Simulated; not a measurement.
Reactions of `C=C(C)[SiH2]F`.

Isolated molecules relaxed with PBE0-D4/def2-TZVP; ΔE leaves out vibrations. CBS: MP2 limit from def2 TZ/QZ plus the TZ coupled-cluster correction, frozen cores. This one scheme is used for every species, atoms too. No spin–orbit coupling; open shells (•) take unrestricted orbitals. Spin–orbit coupling would lower the free atoms: a little for C, F, Si. Bonds to Se are less sure, by a few kJ/mol each and by 10 to 20 or more in all where they break to atoms, as the def2 sets lack core-valence functions. Scalar relativity is left out up to krypton. Each species was taken in one conformer, which may not be the lowest.

Question: Order these by ΔE at CCSD(T)/CBS, lowest first. (Best estimate.)
A. `C=C(C)[SiH2]F` → `C=CC` + `F[SiH]`
B. `C=C(C)[SiH2]F` → `C=C(C)F` + `[SiH2]`
C. `C=C(C)[SiH2]F` + H₂Se → `C=C([SeH])[SiH2]F` + CH₄
D. `C=C(C)[SiH2]F` + H₂O → `C=C(C)O` + `F[SiH3]`
E. `C=C(C)[SiH2]F` + `B[SiH2]O` → `B[SiH2]O[SiH2]F` + `C=CC`
F. `C=C(C)[SiH2]F` → 3 C• + F• + 7 H• + Si•
G. `C=C(C)[SiH2]F` + H₂ → `C=C(C)[SiH3]` + H–F

Answer: E (-130.6 kJ/mol), C (-9.9 kJ/mol), D (+55.5 kJ/mol), G (+113.4 kJ/mol), A (+206.3 kJ/mol), B (+428.9 kJ/mol), F (+4725.5 kJ/mol).

Largest T1 diagnostic: 0.015, for `F[SiH]`.

Wall-clock times of runs on species here (2 to 12 atoms): PBE0-D4/def2-TZVP vibrational analysis (13 runs), 0.15 s to 3 min each; PBE0-D4/def2-TZVP relaxation (16 runs), 0.15 to 80 s each. They ran on 2 to 4 threads of various AMD EPYC, Arm Neoverse and Intel Xeon processors (where recorded). Some hosts were shared, so the times are rough. The program was a development build.
